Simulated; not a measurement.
(1) Predict a relaxed structure of Nd(CH2SiH3)3 (C3H15NdSi3), charge 0, quartet, at r2SCAN-D4/def2-SVP.

Results:

(1) 
```xyz
22

Nd   -0.275   -0.189   -0.163
C    -1.036    1.362    1.596
Si   -2.782    0.819    1.468
H    -0.583    1.161    2.583
H    -0.872    2.421    1.324
H    -2.749   -0.253    0.332
H    -3.343    0.038    2.612
H    -3.799    1.786    0.954
C     1.074   -1.982    0.775
Si    2.707   -1.487    1.503
H     0.439   -2.451    1.557
H     1.228   -2.739   -0.023
H     3.591   -0.900    0.441
H     2.507   -0.414    2.537
H     3.509   -2.568    2.173
C     0.804    1.093   -1.969
Si   -0.391    0.524   -3.236
H     0.683    2.160   -1.700
H     1.860    0.895   -2.219
H     0.126   -0.499   -4.195
H    -1.434   -0.280   -2.398
H    -1.264    1.505   -3.952
```
The metal has 6 neighbours: C 2.46 Å, Si 3.16 Å, C 2.43 Å, Si 3.65 Å, C 2.46 Å, Si 3.16 Å. This is one stationary point.

In the def2 sets Nd takes a core potential; there is no spin–orbit coupling. With an open 4f shell the SCF may have ended on a state above the lowest. The relaxation made no stability test and no search for a lower SCF solution. No other spin state of charge 0 was run.

The r2SCAN-D4/def2-SVP relaxation behind this (22 atoms in its input) took 71 min of wall time on 4 threads of Arm Neoverse V1. The command was `dft run in.yaml --threads 4 --pin off --events-out ev --progress --plain --max-ram 6963MiB`. The host was shared with other jobs. The program was a development build.
